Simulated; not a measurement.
**Nudged elastic band run: CH4Cl2Sn**

The input (input.yaml):

```yaml
crystal:
  periodic: [false, false, false]
  atoms:
    - { symbol: Sn, position_ang: [0.092681, -0.078625, 0.31019] }
    - { symbol: H, position_ang: [0.002197, 0.119549, 2.003333] }
    - { symbol: Cl, position_ang: [2.376712, -0.16369, -0.245274] }
    - { symbol: Cl, position_ang: [-0.759273, 1.888486, -0.657279] }
    - { symbol: C, position_ang: [-0.876909, -1.726534, -0.631982] }
    - { symbol: H, position_ang: [-1.434821, -2.310847, 0.111999] }
    - { symbol: H, position_ang: [-1.56439, -1.331502, -1.390865] }
    - { symbol: H, position_ang: [-0.114198, -2.355537, -1.109722] }
basis:
  gaussian: { orbitals: def2-SVP }
hamiltonian:
  xc: pbe0
neb:
  order_check: false
  images: 7
  f_tol: 0.05
  max_iterations: 60
  initial_path: linear
  final_atoms:
    - { symbol: Sn, position_ang: [-1.07031248, -0.25342489, 0.99995169] }
    - { symbol: H, position_ang: [1.38503924, 0.66917852, 0.22061891] }
    - { symbol: Cl, position_ang: [1.86506504, -0.29157849, 1.00978961] }
    - { symbol: Cl, position_ang: [-0.33059922, 1.60209831, -0.5035634] }
    - { symbol: C, position_ang: [-1.02487887, -1.73281886, -0.62061274] }
    - { symbol: H, position_ang: [-0.92131072, -2.75346578, -0.2195113] }
    - { symbol: H, position_ang: [-1.97718125, -1.67374025, -1.17467505] }
    - { symbol: H, position_ang: [-0.20382273, -1.52494856, -1.32159772] }
```

Command:

```bash
$ dft run input.yaml --threads 2 --pin off --max-ram 3072MiB --backend cpu --events-out ev --progress --plain --runs-dir out
```

Output, in part (warnings, iteration lines, the closing report on the highest movable image, with atoms numbered from 0):

```
NEB end point (image 0): max|allowed force component| = 2.175e-2 eV/Å (the criterion of neb.relax_end_points is 1.000e-2)
NEB end point (image 8): max|allowed force component| = 5.053e-3 eV/Å (the criterion of neb.relax_end_points is 1.000e-2)
NEB iter   1: max|band force component| = 1.419e1 eV/Å  barrier→ = 5.1456 eV  barrier← = 4.3957 eV  Δτ_max = 0.1979 Å  (237 SCF iters)
NEB iter   2: max|band force component| = 3.391e0 eV/Å  barrier→ = 2.5090 eV  barrier← = 1.7591 eV  Δτ_max = 0.1962 Å  (217 SCF iters)
NEB iter   3: max|band force component| = 1.602e0 eV/Å  barrier→ = 2.0132 eV  barrier← = 1.2633 eV  Δτ_max = 0.2000 Å  (206 SCF iters)
NEB iter   4: max|band force component| = 1.121e0 eV/Å  barrier→ = 1.7579 eV  barrier← = 1.0080 eV  Δτ_max = 0.1987 Å  (206 SCF iters)
NEB iter   5: max|band force component| = 2.442e0 eV/Å  barrier→ = 1.6073 eV  barrier← = 0.8574 eV  Δτ_max = 0.1036 Å  (204 SCF iters)
NEB iter   6: max|band force component| = 5.722e-1 eV/Å  barrier→ = 1.6070 eV  barrier← = 0.8572 eV  Δτ_max = 0.1340 Å  (212 SCF iters)
NEB iter   7: max|band force component| = 1.158e0 eV/Å  barrier→ = 1.7781 eV  barrier← = 1.0282 eV  Δτ_max = 0.0681 Å  (207 SCF iters)
NEB iter   8: max|band force component| = 8.792e-1 eV/Å  barrier→ = 1.7927 eV  barrier← = 1.0428 eV  Δτ_max = 0.0680 Å  (204 SCF iters)
NEB iter   9: max|band force component| = 3.304e-1 eV/Å  barrier→ = 1.8407 eV  barrier← = 1.0908 eV  CI = image 3  Δτ_max = 0.1359 Å  (210 SCF iters)
NEB iter  10: max|band force component| = 2.600e-1 eV/Å  barrier→ = 1.8430 eV  barrier← = 1.0931 eV  CI = image 3  Δτ_max = 0.1369 Å  (211 SCF iters)
NEB iter  11: max|band force component| = 9.975e-2 eV/Å  barrier→ = 1.8424 eV  barrier← = 1.0925 eV  CI = image 3  Δτ_max = 0.1977 Å  (191 SCF iters)
NEB iter  12: max|band force component| = 2.348e-1 eV/Å  barrier→ = 1.8421 eV  barrier← = 1.0922 eV  CI = image 3  Δτ_max = 0.1011 Å  (190 SCF iters)
NEB iter  13: max|band force component| = 3.424e-1 eV/Å  barrier→ = 1.8420 eV  barrier← = 1.0921 eV  CI = image 3  Δτ_max = 0.0500 Å  (190 SCF iters)
NEB iter  14: max|band force component| = 6.477e-2 eV/Å  barrier→ = 1.8418 eV  barrier← = 1.0920 eV  CI = image 3  Δτ_max = 0.0490 Å  (207 SCF iters)
NEB iter  15: max|band force component| = 4.549e-2 eV/Å  barrier→ = 1.8417 eV  barrier← = 1.0918 eV  CI = image 3  Δτ_max = 0.0277 Å  (213 SCF iters)
NEB iter  16: max|band force component| = 7.057e-2 eV/Å  barrier→ = 1.8414 eV  barrier← = 1.0915 eV  CI = image 3  Δτ_max = 0.0833 Å  (31 SCF iters)
NEB iter  17: max|band force component| = 7.672e-2 eV/Å  barrier→ = 1.8411 eV  barrier← = 1.0913 eV  CI = image 3  Δτ_max = 0.0413 Å  (210 SCF iters)
NEB iter  18: max|band force component| = 5.117e-2 eV/Å  barrier→ = 1.8409 eV  barrier← = 1.0910 eV  CI = image 3  Δτ_max = 0.0414 Å  (212 SCF iters)
NEB iter  19: max|band force component| = 5.635e-2 eV/Å  barrier→ = 1.8406 eV  barrier← = 1.0907 eV  CI = image 3  Δτ_max = 0.0208 Å  (206 SCF iters)
NEB iter  20: max|band force component| = 2.759e-2 eV/Å  barrier→ = 1.8404 eV  barrier← = 1.0905 eV  CI = image 3  Δτ_max = 0.0280 Å  (205 SCF iters)
NEB iter  21: max|band force component| = 5.657e-2 eV/Å  barrier→ = 1.8401 eV  barrier← = 1.0903 eV  CI = image 3  Δτ_max = 0.0414 Å  (31 SCF iters)
NEB iter  22: max|band force component| = 2.629e-2 eV/Å  barrier→ = 1.8399 eV  barrier← = 1.0900 eV  CI = image 3  Δτ_max = 0.0295 Å  (204 SCF iters)
NEB iter  23: max|band force component| = 7.313e-2 eV/Å  barrier→ = 1.8396 eV  barrier← = 1.0897 eV  CI = image 3  Δτ_max = 0.0764 Å  (31 SCF iters)
NEB iter  24: max|band force component| = 3.176e-2 eV/Å  barrier→ = 1.8394 eV  barrier← = 1.0895 eV  CI = image 3  Δτ_max = 0.0259 Å  (202 SCF iters)
NEB iter  25: max|band force component| = 4.152e-2 eV/Å  barrier→ = 1.8392 eV  barrier← = 1.0893 eV  CI = image 3  Δτ_max = 0.0000 Å  (218 SCF iters)
Total energy: -31961.40532620 eV, -1174.5599815192 hartree
Atom 0 at    -0.503897    -0.024523     0.488721 Å, force    -0.000388     0.000325    -0.004206 eV/Å
Atom 1 at     0.582094     0.052232     1.911826 Å, force    -0.000281    -0.000178     0.000801 eV/Å
Atom 2 at     2.041885    -0.479853     1.079511 Å, force    -0.000366    -0.000948     0.001286 eV/Å
Atom 3 at    -0.465719     1.851953    -0.958961 Å, force     0.000631    -0.000234     0.000365 eV/Å
Atom 4 at    -0.936567    -1.644529    -0.860699 Å, force     0.005846     0.004007     0.005499 eV/Å
Atom 5 at    -1.021857    -2.584817    -0.299874 Å, force    -0.000092    -0.000470    -0.001669 eV/Å
Atom 6 at    -1.871325    -1.427534    -1.395453 Å, force    -0.001727    -0.003226     0.000238 eV/Å
Atom 7 at    -0.102615    -1.701630    -1.574671 Å, force    -0.003624     0.000724    -0.002315 eV/Å
Dipole moment:    -0.580049    -0.463247     0.118567 e Å
```

The run converged. The band force fell under the threshold earlier too, but the program's further tests of the path sent the band on. Neighbouring images differ by up to 1.4 eV, so the band resolves the path poorly. Another band between the same ends (7 images) ends at a top of the same energy, where a vibrational analysis finds 1 clearly imaginary mode. The orbitals stay closed-shell, which can raise the energy where a bond breaks towards radicals; this wasn't checked here.

Final band (atoms are numbered from 1 in the order of the input):

```
image  path coordinate (Å)  energy (eV)  Sn1–H2 (Å)  Sn1–Cl3 (Å)  H2–Cl3 (Å)
    0                 0.00         0.00        1.71         2.35        3.28
    1                 0.80         0.00        1.71         2.35        3.28
    2                 1.61         0.48        1.68         2.39        2.64
    3                 2.42         1.84        1.79         2.65        1.76
    4                 3.16         1.11        2.55         3.04        1.30
    5                 3.90         0.97        3.34         3.06        1.29
    6                 4.65         0.94        3.38         3.08        1.29
    7                 5.39         0.85        3.13         3.07        1.29
    8                 6.14         0.75        2.74         2.94        1.33
```

The run took 7 min on 2 threads of Arm Neoverse V1, with other jobs on the host, peak memory 0.25 GiB.
